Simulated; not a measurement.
Reactions of C3H8Si (`C=CC[SiH3]`).

Isolated molecules relaxed with PBE0-D4/def2-TZVP; ΔE leaves out vibrations. CCSD(T)/CBS is the MP2 limit (def2-TZVPP, def2-QZVPP) plus CCSD(T) − MP2 in def2-TZVPP, frozen cores. This one scheme is used for every species. Functionals use def2-TZVPP. def2 core potentials past Kr. For Ge, Se, Te outer-core shells are correlated without core-valence functions, which leaves a few kJ/mol of doubt a bond. Scalar relativity is left out up to krypton. One conformer a species, not always the lowest.

| reaction | ωB97X-V (kcal/mol) |
| --- | --- |
| `C=CC[SiH3]` + `OCO` → `OCOC[SiH3]` + ethylene | 15.8 |
| `C=CC[SiH3]` + `N[SiH2]F` → `F[SiH2]NC[SiH3]` + ethylene | 15.0 |
| `C=CC[SiH3]` + `[BH2][AlH][OH]` → `[BH2][AlH][O][SiH3]` + propene | -26.9 |
| `C=CC[SiH3]` + `O[Si](F)(F)F` → `C=CO[Si](F)(F)F` + `C[SiH3]` | 6.6 |
| `C=CC[SiH3]` + `[NH2][AlH][SeH]` → `[SiH3][NH][AlH][SeH]` + propene | -14.1 |
| `C=CC[SiH3]` + `C=CO[SiH2][SiH3]` → `[SiH3]O[SiH2][SiH3]` + `C=CCC=C` | -32.2 |
| `C=CC[SiH3]` + `[OH][AlH2]` → `C=CC[O][AlH2]` + SiH₄ | 18.7 |
| `C=CC[SiH3]` + `CC[Te]C` → `CC[Te][SiH3]` + `C=CCC` | -13.3 |
| `C=CC[SiH3]` + `F[SiH2][GeH3]` → `F[SiH2][GeH2][SiH3]` + propene | -6.6 |
| `C=CC[SiH3]` + `C#CO` → `C#CO[SiH3]` + propene | -22.5 |

Question: Give the CCSD(T)/CBS values in the same order. (Best estimate.)

Answer: The calculation gave: 17.1, 15.7, -26.9, 8.9, -14.5, -34.5, 20.8, -12.9, -7.1, -22.8 kcal/mol.

Largest T1 diagnostic: 0.013, for `C=CO[SiH2][SiH3]`.

Wall times of runs on species here (5 to 13 atoms): PBE0-D4/def2-TZVPP single point (27 runs), 0.45 to 6.5 s each; PBE0-D4/def2-TZVP vibrational analysis (20 runs), 9 s to 5.2 min each. They ran on 2 to 4 threads of various AMD EPYC, Arm Neoverse and Intel Xeon processors (where recorded). Some hosts were shared, and the program was a development build.
